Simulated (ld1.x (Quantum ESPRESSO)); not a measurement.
# Logarithmic derivatives: uranium, TM

- Element: uranium
- Generator: ld1.x (Quantum ESPRESSO) 7.5
- Type: norm-conserving Troullier–Martins (Kleinman–Bylander form)
- Functional: LDA (PZ)
- Relativity: scalar-relativistic
- Frozen core: [Xe] 4f14 5d10
- Valence charge: 14
- Reference configuration: 5f3 6s2 6p6 6d1 7s1.5 7p0 (charge +0.5)
- Partial waves: 6s (bound): rc 2.30 bohr; 6p (bound): rc 1.95 bohr; 5f (bound): rc 1.45 bohr; 6d (bound): rc 2.30 bohr
- Local potential: the d channel
- Core correction: a·sin(br)/r model core inside 0.65 bohr

Occupied shells without a wave of their own: 7s. They enter only through the test configuration that unscreens the potential, and ld1.x also counts them in the model core charge.

The phase is arctan(r·u′/u) with u = r·R(r), unwrapped; energies in Ry, scanned from -6 to 5 Ry. A pole is an energy at which the radial function vanishes at the test radius. The pseudo phase is shifted by a multiple of π to meet the all-electron one at the reference energy, and phase errors are pseudo minus all-electron; the curves can meet again beyond the range given. Levels narrower than the energy grid can be missing from the lists of poles.

Problem. For each channel, where are the poles, and over which energies does the pseudopotential scatter like the atom?

Solution.

```json
{"channel": "s", "radius (bohr)": "2.51", "reference energy (Ry)": "-3.75", "poles, all-electron": "-3.45", "poles, pseudo": "-3.45, 2.78", "unbroken range about the reference energy with phases within 0.05 rad": "below -1.0", "phase error 1 Ry above the reference energy (rad)": "-0.005"}
{"channel": "p", "radius (bohr)": "2.51", "reference energy (Ry)": "-1.93", "poles, all-electron": "-1.11", "poles, pseudo": "-1.12", "unbroken range about the reference energy with phases within 0.05 rad": "below 1.5", "phase error 1 Ry above the reference energy (rad)": "-0.002"}
{"channel": "d", "radius (bohr)": "2.51", "reference energy (Ry)": "-0.38", "poles, all-electron": "1.91", "poles, pseudo": "1.83", "unbroken range about the reference energy with phases within 0.05 rad": "below 3.9", "phase error 1 Ry above the reference energy (rad)": "-0.004"}
{"channel": "f", "radius (bohr)": "2.51", "reference energy (Ry)": "-0.47", "poles, all-electron": "-0.17", "poles, pseudo": "-0.16", "unbroken range about the reference energy with phases within 0.05 rad": "below 1.1", "phase error 1 Ry above the reference energy (rad)": "+0.021"}
```

The potential misses its own reference levels by up to 0.6 eV. ld1.x takes every shell without a wave as core, so the model core holds the 7s electrons as well and exchange and correlation see them twice. This cancels in the reference configuration, but the file is broken for other ones, and its errors say nothing about a proper core correction.

Phases in the p channel:

```
E (Ry)  all-electron  pseudo
 -6.00         1.373   1.373
 -5.74         1.366   1.366
 -5.48         1.358   1.358
 -5.22         1.349   1.348
 -4.96         1.337   1.337
 -4.70         1.325   1.324
 -4.44         1.309   1.309
 -4.18         1.290   1.290
 -3.92         1.266   1.265
 -3.66         1.233   1.232
 -3.40         1.187   1.186
 -3.14         1.116   1.115
 -2.88         0.992   0.990
 -2.62         0.725   0.722
 -2.36         0.036   0.033
 -2.10        -0.868  -0.868
 -1.84        -1.263  -1.263
 -1.58        -1.431  -1.432
 -1.32        -1.523  -1.524
 -1.06        -1.582  -1.583
 -0.80        -1.625  -1.627
 -0.54        -1.659  -1.662
 -0.28        -1.690  -1.693
 -0.02        -1.718  -1.723
  0.24        -1.746  -1.753
  0.50        -1.774  -1.784
  0.76        -1.806  -1.820
  1.02        -1.842  -1.863
  1.28        -1.885  -1.917
  1.54        -1.940  -1.990
  1.80        -2.011  -2.096
  2.06        -2.112  -2.264
  2.32        -2.262  -2.553
  2.58        -2.500  -3.037
  2.84        -2.875  -3.603
  3.10        -3.357  -4.000
  3.36        -3.777  -4.226
  3.62        -4.052  -4.362
  3.88        -4.223  -4.450
  4.14        -4.335  -4.512
  4.40        -4.412  -4.558
  4.66        -4.468  -4.595
  4.92        -4.511  -4.625
```

Time and hardware: the run behind this took 4 s on one thread (processor not recorded).
